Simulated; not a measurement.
Saddle point of CH$_{5}$ClOSi, singlet (SiHCl ([SiH][Cl]) + CH₄O ([CH3][OH]) → CH₅ClOSi ([CH3][O][SiH2][Cl]); bonds formed: Si1–H3; dative contacts that become bonds: Si1–O4; bonds broken: H3–O4), PBE0-D4/def2-TZVP structure:

```
atom    x (Å)    y (Å)    z (Å)
 Si1  -1.1193  -0.4489  -1.1744
 Cl2   0.5648  -1.4672  -1.8583
  H3  -0.8830   1.1174  -0.7352
  O4  -0.5538   0.4806   0.2959
  C5   0.7400   0.4776   0.8997
  H6  -1.9346  -1.5754  -0.6113
  H7   1.5267   0.5498   0.1461
  H8   0.8607  -0.4564   1.4519
  H9   0.7985   1.3223   1.5857
```

Energies are electronic, without zero-point energy. Barriers and step energies count from the start structure reached by relaxing down the imaginary mode; all methods use the PBE0-D4 structures, on which another method's saddle can fall below an end. Basis: def2-TZVPP, with def2-QZVPP for the basis limit; cores frozen in the correlated methods. B3LYP uses VWN-RPA correlation. Extrapolation: Hartree–Fock as exp(−7.88 √X), correlation as X^−2.97.

| method | barrier (kcal/mol) | step energy (kcal/mol) |
| --- | --- | --- |
| SPW92 | 18.26 | -47.36 |
| PBE-D4 | 20.82 | -47.68 |
| BLYP-D4 | 23.16 | -48.07 |
| r2SCAN-D4 | ? | -54.05 |
| B97M-V | 25.59 | -51.69 |
| PBE0-D4 | 25.42 | -50.93 |
| B3LYP-D4 | 26.57 | -50.90 |
| r2SCAN0-D4 | 25.83 | -54.90 |
| BHLYP-D4 | 32.02 | -54.45 |
| CAM-B3LYP-D4 | 27.83 | -53.01 |
| wB97X-V | 27.94 | -53.82 |
| wB97M-V | 29.17 | -49.91 |
| B2PLYP | ? | -53.22 |
| PBE-QIDH | 27.41 | -54.69 |
| RPA on PBE | 27.72 | -50.66 |
| HF | ? | -58.90 |
| MP2 | 26.00 | -55.23 |
| CCSD | 31.20 | -53.12 |
| CCSD(T) | 28.46 | -52.28 |

**Question.** Fill in the withheld barriers. (Judge from chemistry; the value comes from the calculation.)

**Answer.** By the calculation: B2PLYP 26.51; HF 40.93; r2SCAN-D4 21.62 kcal/mol. Each is the energy of the saddle less that of the start structure, by the same method.

For comparison, the barrier by CCSD(T) at an estimated basis limit (MP2 extrapolated from triple and quadruple zeta, plus CCSD(T) − MP2 in triple zeta) is 28.07 kcal/mol.

No T1 diagnostic of these runs exceeds 0.014. The restricted Hartree–Fock reference is unstable towards an unrestricted one at one or more of these structures.

Losses and insertions of silylenes and their heavier kin drive the gas-phase chemistry of silicon and germanium vapour deposition.

Labels in which every atom is bracketed show which atoms are joined, not bond orders.

For scale, one of the runs: CCSD(T)/def2-TZVPP, 216 basis functions (an equivalent command: `dft run in.yaml --threads 4`). Hardware: 4 CPU threads, shared host. Wall time 52 s; peak host memory 3.1 GiB.
